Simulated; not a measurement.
Reactions of `O[SiH2][GeH2][OH]`.

Gas-phase electronic energies from the program, PBE0-D4/def2-TZVP geometries. CCSD(T)/CBS adds triple-zeta CCSD(T) − MP2 to the extrapolated MP2 energy (def2 sets, frozen cores). This one scheme is used for every species. Double bonds are as drawn, so ΔE can hold a change between cis and trans. DFT in def2-TZVPP. For Ge outer-core shells are correlated without core-valence functions, which leaves a few kJ/mol of doubt a bond. Scalar relativity is left out up to krypton. Each species was taken in one conformer, which may not be the lowest.

```csv
reaction,PBE0-D4 (kcal/mol),r2SCAN-D4 (kcal/mol),HF/CBS(def2) (kcal/mol),CCSD(T)/CBS(def2) (kcal/mol)
`O[SiH2][GeH2][OH]` + `CO[SiH2]N` → `CO[SiH2]N[SiH2]O` + `[OH][GeH3]`,-14.7,-16.4,-18.6,-17.0
`O[SiH2][GeH2][OH]` + CH₃NH₂ → `C[NH][GeH2][OH]` + silanol,-0.9,-2.4,-6.1,-4.1
`O[SiH2][GeH2][OH]` + `C[O][Ge][F]` → `CO[SiH](O)[GeH2][OH]` + `[F][GeH]`,2.6,3.6,0.2,2.6
`O[SiH2][GeH2][OH]` + CH₃NH₂ → `N[CH2][GeH2][OH]` + silanol,6.8,6.1,4.0,4.3
`O[SiH2][GeH2][OH]` + `CN(C)[SiH3]` → `[OH][GeH2][SiH3]` + `CN(C)[SiH2]O`,-8.2,-8.4,-6.8,-8.1
`O[SiH2][GeH2][OH]` + `N[Si](N)(O)F` → `O[SiH2][GeH2][F]` + `N[Si](N)(O)O`,2.2,2.0,3.6,3.2
`O[SiH2][GeH2][OH]` + `CCB(N)S` → `O[SiH2][GeH2][SH]` + `CCB(N)O`,-17.5,-16.9,-19.1,-16.9
`O[SiH2][GeH2][OH]` + `O/C=C(/F)Cl` → `O/C=C(\Cl)[SiH2]O` + `[OH][GeH2][F]`,-43.1,-45.4,-51.0,-48.1
`O[SiH2][GeH2][OH]` + H₂S → `[OH][GeH2][SH]` + silanol,-11.7,-12.7,-15.5,-12.6
`O[SiH2][GeH2][OH]` + `C1=CN1` → `[OH][GeH2][C]1=CN1` + silanol,-1.6,-2.9,-5.9,-3.9
```

Largest T1 diagnostic: 0.015, for `C[O][Ge][F]`.

Wall times of runs on species here (3 to 15 atoms): PBE0-D4/def2-TZVPP single point (27 runs), 0.25 to 4.3 s each on 2 to 4 threads, plus one NVIDIA H100 GPU for 2 of the runs; PBE0-D4/def2-TZVP vibrational analysis (19 runs), 2.9 s to 4 min each on 2 to 4 threads. They ran on various AMD EPYC, Arm Neoverse and Intel Xeon processors (where recorded). Some hosts and some GPUs were shared, so the times are rough. The program was a development build.
